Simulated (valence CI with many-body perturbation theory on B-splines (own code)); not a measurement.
**Level structure of Cn¹⁰⁵⁺**

Computed by relativistic CI+MBPT: five valence electrons over a frozen Dirac-Fock core [He], radial functions for each j: 11 s, 11 p, 10 d, 8 f, 5 g, 2 h, with the one-electron correlation potential Σ1 (screened to all orders), the two-electron term Σ2, the three-electron term Σ3, Breit, model QED; selected single and double excitations, second order for the rest, scaled by the run's own slope (own B-spline code, finite nucleus).

The last digits are not significant, and no measured levels were compared; by estimate large intervals hold to a few tenths of a per cent, small ones and those within an open d or f shell to about a per cent. Among the levels kept, up to 5000 cm⁻¹ of a level comes from second order outside the variational space, and about a tenth of that is noise between levels of different J, which matters for small intervals. The start configuration was taken from a lighter ion of the sequence.

Levels 1 to 45 of 109, with energies above the lowest level, (2s^2 2p1/2^2 2p3/2) J=3/2. "Leading %" is the weight of the configuration and term that name the level; weights of strongly mixed levels are sums over their largest components and can fall short, so below about 35 % the name and the second component can differ from the true leading terms, or belong to a minority configuration. In the jj column 3d3/2^4 stands for four electrons in 3d with j = 3/2.

| No. | Configuration | Term | J | E (eV) | Leading % | Leading jj | Second component |
| --- | --- | --- | --- | --- | --- | --- | --- |
| 1 | 2s2 2p3 | 2P° | 3/2 | 0 | 50 | 2s^2 2p1/2^2 2p3/2 (100 %) | 28 % 2s2 2p3 2D° |
| 2 | 2s2 2p3 | 4S° | 3/2 | 11133 | 56 | 2s^2 2p1/2 2p3/2^2 (100 %) | 44 % 2s2 2p3 2D° |
| 3 | 2s2 2p3 | 2D° | 5/2 | 11144 | 100 | 2s^2 2p1/2 2p3/2^2 (100 %) |  |
| 4 | 2s2 2p3 | 2P° | 1/2 | 11259 | 100 | 2s^2 2p1/2 2p3/2^2 (100 %) |  |
| 5 | 2s 2p4 | 4P | 5/2 | 11750 | 67 | 2s 2p1/2^2 2p3/2^2 (100 %) | 33 % 2s 2p4 2D |
| 6 | 2s 2p4 | 2S | 1/2 | 11953 | 66 | 2s 2p1/2^2 2p3/2^2 (100 %) | 23 % 2s 2p4 4P |
| 7 | 2s 2p4 | 2P | 3/2 | 11956 | 55 | 2s 2p1/2^2 2p3/2^2 (100 %) | 34 % 2s 2p4 2D |
| 8 | 2s2 2p2 3s | 4P | 1/2 | 18999 | 45 | 2s^2 2p1/2^2 3s (100 %) | 33 % 2s2 2p2 3s 2S |
| 9 | 2s2 2p2 3p | 2P° | 1/2 | 19188 | 48 | 2s^2 2p1/2^2 3p1/2 (100 %) | 37 % 2s2 2p2 3p 4D° |
| 10 | 2s2 2p3 | 2P° | 3/2 | 22470 | 50 | 2s^2 2p3/2^3 (99 %) | 28 % 2s2 2p3 2D° |
| 11 | 2s2 2p2 3p | 2P° | 3/2 | 22480 | 37 | 2s^2 2p1/2^2 3p3/2 (100 %) | 19 % 2s2 2p2 3p 4D° |
| 12 | 2s2 2p2 3d | 2D | 3/2 | 22624 | 44 | 2s^2 2p1/2^2 3d3/2 (100 %) | 31 % 2s2 2p2 3d 4F |
| 13 | 2s 2p4 | 4P | 3/2 | 22971 | 88 | 2s 2p1/2 2p3/2^3 (100 %) | 8 % 2s 2p4 2D |
| 14 | 2s 2p4 | 2D | 5/2 | 23005 | 67 | 2s 2p1/2 2p3/2^3 (100 %) | 33 % 2s 2p4 4P |
| 15 | 2s 2p4 | 2D | 3/2 | 23157 | 58 | 2s 2p1/2 2p3/2^3 (100 %) | 41 % 2s 2p4 2P |
| 16 | 2s 2p4 | 2P | 1/2 | 23161 | 66 | 2s 2p1/2 2p3/2^3 (100 %) | 34 % 2s 2p4 4P |
| 17 | 2s2 2p2 3d | 2D | 5/2 | 23283 | 38 | 2s^2 2p1/2^2 3d5/2 (100 %) | 17 % 2s2 2p2 3d 4D |
| 18 | 2p5 | 2P° | 3/2 | 23847 | 99 | 2p1/2^2 2p3/2^3 (99 %) |  |
| 19 | 2s2 2p2 4s | 4P | 1/2 | 29051 | 45 | 2s^2 2p1/2^2 4s (100 %) | 33 % 2s2 2p2 4s 2S |
| 20 | 2s2 2p2 4p | 2P° | 1/2 | 29122 | 48 | 2s^2 2p1/2^2 4p1/2 (100 %) | 37 % 2s2 2p2 4p 4D° |
| 21 | 2s2 2p2 3s | 4P | 3/2 | 30189 | 88 | 2s^2 2p1/2 2p3/2 3s (100 %) | 9 % 2s2 2p2 3s 2P |
| 22 | 2s2 2p2 3s | 2D | 5/2 | 30198 | 66 | 2s^2 2p1/2 2p3/2 3s (100 %) | 34 % 2s2 2p2 3s 4P |
| 23 | 2s2 2p2 3s | 2P | 1/2 | 30206 | 67 | 2s^2 2p1/2 2p3/2 3s (100 %) | 33 % 2s2 2p2 3s 4P |
| 24 | 2s2 2p2 3s | 2D | 3/2 | 30214 | 64 | 2s^2 2p1/2 2p3/2 3s (100 %) | 36 % 2s2 2p2 3s 2P |
| 25 | 2s2 2p2 3p | 4P° | 1/2 | 30366 | 50 | 2s^2 2p1/2 2p3/2 3p1/2 (100 %) | 28 % 2s2 2p2 3p 4D° |
| 26 | 2s2 2p2 3p | 4D° | 3/2 | 30367 | 52 | 2s^2 2p1/2 2p3/2 3p1/2 (100 %) | 24 % 2s2 2p2 3p 2D° |
| 27 | 2s2 2p2 3p | 2F° | 5/2 | 30371 | 51 | 2s^2 2p1/2 2p3/2 3p1/2 (100 %) | 30 % 2s2 2p2 3p 2D° |
| 28 | 2s2 2p2 4p | 2P° | 3/2 | 30459 | 22 | 2s^2 2p1/2^2 4p3/2 (66 %) | 12 % 2s2 2p2 4p 2D° |
| 29 | 2s2 2p2 3p | 2P° | 3/2 | 30509 | 28 | 2s^2 2p1/2 2p3/2 3p1/2 (65 %) | 14 % 2s2 2p2 3p 2D° |
| 30 | 2s2 2p2 4d | 2D | 3/2 | 30533 | 44 | 2s^2 2p1/2^2 4d3/2 (100 %) | 31 % 2s2 2p2 4d 4F |
| 31 | 2s 2p3 3s | 4P° | 5/2 | 30740 | 50 | 2s 2p1/2^2 2p3/2 3s (100 %) | 23 % 2s 2p3 3s 6S° |
| 32 | 2s 2p3 3s | 2P° | 3/2 | 30804 | 35 | 2s 2p1/2^2 2p3/2 3s (98 %) | 21 % 2s 2p3 3s 4S° |
| 33 | 2s2 2p2 4d | 2D | 5/2 | 30815 | 38 | 2s^2 2p1/2^2 4d5/2 (100 %) | 17 % 2s2 2p2 4d 4D |
| 34 | 2s2 2p2 4f | 2F° | 5/2 | 30835 | 43 | 2s^2 2p1/2^2 4f5/2 (100 %) | 29 % 2s2 2p2 4f 4G° |
| 35 | 2s 2p3 3s | 2P° | 1/2 | 30923 | 44 | 2s 2p1/2^2 2p3/2 3s (100 %) | 28 % 2s 2p3 3s 4D° |
| 36 | 2s 2p3 3p | 2D | 5/2 | 30937 | 28 | 2s 2p1/2^2 2p3/2 3p1/2 (100 %) | 19 % 2s 2p3 3p 4D |
| 37 | 2s 2p3 3p | 4P | 3/2 | 30946 | 30 | 2s 2p1/2^2 2p3/2 3p1/2 (100 %) | 18 % 2s 2p3 3p 6P |
| 38 | 2s 2p3 3s | 2P° | 3/2 | 30951 | 41 | 2s 2p1/2^2 2p3/2 3s (99 %) | 20 % 2s 2p3 3s 4S° |
| 39 | 2s2 2p2 4f | 2F° | 7/2 | 30961 | 39 | 2s^2 2p1/2^2 4f7/2 (100 %) | 17 % 2s2 2p2 4f 2G° |
| 40 | 2s 2p3 3p | 2P | 1/2 | 31107 | 37 | 2s 2p1/2^2 2p3/2 3p1/2 (100 %) | 19 % 2s 2p3 3p 4P |
| 41 | 2s 2p3 3p | 2D | 3/2 | 31107 | 37 | 2s 2p1/2^2 2p3/2 3p1/2 (100 %) | 20 % 2s 2p3 3p 4F |
| 42 | 2s2 2p2 5s | 4P | 1/2 | 33458 | 45 | 2s^2 2p1/2^2 5s (100 %) | 33 % 2s2 2p2 5s 2S |
| 43 | 2s2 2p2 5p | 2P° | 1/2 | 33493 | 48 | 2s^2 2p1/2^2 5p1/2 (100 %) | 37 % 2s2 2p2 5p 4D° |
| 44 | 2s2 2p2 3p | 4D° | 5/2 | 33653 | 50 | 2s^2 2p1/2 2p3/2 3p3/2 (100 %) | 37 % 2s2 2p2 3p 4P° |
| 45 | 2s2 2p2 3p | 2P° | 1/2 | 33657 | 38 | 2s^2 2p1/2 2p3/2 3p3/2 (100 %) | 29 % 2s2 2p2 3p 4P° |

The ionisation energy to 2s2 2p2 3P_0 of the next ion comes out as 40608 eV. All 109 levels together are meant to be complete up to 37356 eV.

The run behind this took 44 s (wall time) on one thread of AMD EPYC 9R45 (Zen 5). The host was shared with other jobs.
